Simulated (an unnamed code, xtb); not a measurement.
One start relaxed at several levels (xtb for GFN2-xTB, else the unnamed code in def2-TZVP; the unnamed code runs unrestricted): Ga(Me)2 (intended: SMILES [CH3][Ga][CH3]), torsions set: C2-Ga1-C6-H7 = 180 deg, C6-Ga1-C2-H3 = 120 deg.

```xyz
9

Ga     0.3223     1.0654     0.0774
C     -0.6341     0.3176    -1.7123
H     -1.5576     0.8578    -1.9315
H     -0.8674    -0.7444    -1.6308
H      0.0599     0.4597    -2.5445
C      0.6191    -0.3109     1.7167
H      1.1104     0.2170     2.5391
H      1.2673    -1.1322     1.3987
H     -0.3197    -0.7299     2.0871
```
Charge 0, spin multiplicity 2.

Saddle points are followed down their imaginary modes. Bonds are judged by distance (1.2 times the sum of covalent radii, 1.32 for bridging hydrogen, 1.5 where pieces are held stiffly; atoms across a flat four-ring of two O, N, S or halogen bridges, and doubly bridged s-block atoms, are not joined).

The multiplicity alone is fixed; the levels may sit in different spatial states.

```
level                                                                                    first stationary point  lowering from it (kcal/mol)  final structure  point group  C–Ga bonds (Å)   C–H bonds (Å)  lowest mode (cm⁻¹)  rough cost (core-s, shared machine)
--------  -----------------------------------------------------------------------------------------------------  ---------------------------  ---------------  -----------  --------------  --------------  ------------------  -----------------------------------
GFN2-xTB  probably a shallow saddle point (43i cm⁻¹; another run reaches a lower structure with the same bonds)                          0.1       same bonds           C1           2.159  1.091 to 1.092                  32                                    -
PBE                                                                                first-order saddle, 48i cm⁻¹                          0.1       same bonds           Cs           2.019  1.096 to 1.102                  35                                  600
PBE0                                                                               first-order saddle, 47i cm⁻¹                          0.1       same bonds           C1           1.999  1.089 to 1.095                  44                                  800
```

GFN2-xTB: This xTB method has no spin polarisation; the multiplicity only sets the occupations.
PBE, PBE0: At the end point <S²> = 0.75.
The methyl groups turn almost freely, so the point groups depend on where each relaxation stopped and on the symmetry tolerance; they need not be those of the exact minima.
